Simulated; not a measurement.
```yaml
crystal:
  periodic: [false, false, false]
  atoms:
    - {symbol: F, position_ang: [-1.731741, -1.844925, 0.245478]}
    - {symbol: B, position_ang: [-1.108651, -0.713059, -0.013202]}
    - {symbol: O, position_ang: [0.178276, -0.608961, 0.388337]}
    - {symbol: C, position_ang: [0.917943, 0.526141, 0.096426]}
    - {symbol: F, position_ang: [1.602208, 0.328760, -1.067654]}
    - {symbol: H, position_ang: [-1.684871, 0.178297, -0.564754]}
    - {symbol: H, position_ang: [0.274881, 1.402030, -0.037670]}
    - {symbol: H, position_ang: [1.644155, 0.674515, 0.897240]}
basis:
  gaussian: {orbitals: def2-TZVP, fitting: {mean_field: def2-universal-jkfit}, point_charges: [{charge: 1.00, position_ang: [5.195, 0.922, 0.507]}]}
total_charge: 4
hamiltonian: {xc: {name: B97M-V}}
output: {forces: true}
```

```sh
$ dft run in.yaml --threads 2 --pin off --events-out ev --progress --plain --max-ram 4352MiB
```

Output, abridged:

```
Functional definition: B97M-V
435 factors; integrals over basis functions are off by at most 1.6e0 eV
mean field evaluation 1: about -9083.8542 eV, gradient 1.8e2 eV
mean field evaluation 2: about -8674.1870 eV, gradient 4.3e2 eV
mean field evaluation 4: about -9000.1734 eV, gradient 2.1e2 eV
mean field evaluation 8: about -9081.4131 eV, gradient 1.4e2 eV
mean field evaluation 16: about -9142.2593 eV, gradient 6.3e0 eV
mean field evaluation 32: about -9142.3649 eV, gradient 2.0e-4 eV
mean field -9142.36493740 eV, -335.9757145319 hartree, gradient 3.3e-5 eV, S^2 0.000000; 6 other end points of the search recorded, 0 dependent functions left out
reference -9142.36496903 eV, -335.9757156944 hartree; 18, 18 occupied and 155, 155 virtual orbitals, 435 factors
Total energy: -9142.36496903 eV, -335.9757156944 hartree
Atom 0 at    -1.731741    -1.844925     0.245478 Å, force    -2.136018     0.551982    -0.940121 eV/Å
Atom 1 at    -1.108651    -0.713059    -0.013202 Å, force     0.648722    -9.920749     4.712812 eV/Å
Atom 2 at     0.178276    -0.608961     0.388337 Å, force     1.080783     4.661391    -1.749408 eV/Å
Atom 3 at     0.917943     0.526141     0.096426 Å, force     1.971171    -8.661086    -6.228114 eV/Å
Atom 4 at     1.602208     0.328760    -1.067654 Å, force    -0.957314     1.035111     2.615094 eV/Å
Atom 5 at    -1.684871     0.178297    -0.564754 Å, force    -4.280023     4.230209    -3.021974 eV/Å
Atom 6 at     0.274881     1.402030    -0.037670 Å, force    -1.380527     5.161710     0.581106 eV/Å
Atom 7 at     1.644155     0.674515     0.897240 Å, force     2.861403     2.635820     3.804112 eV/Å
Dipole moment:    -0.710626     1.227774     0.198263 e Å
```

Q: What is wrong with this run?

A: The charge is far from anything that the molecule holds. Self-consistency was reached. The result belongs to that input, not to the molecule as meant.
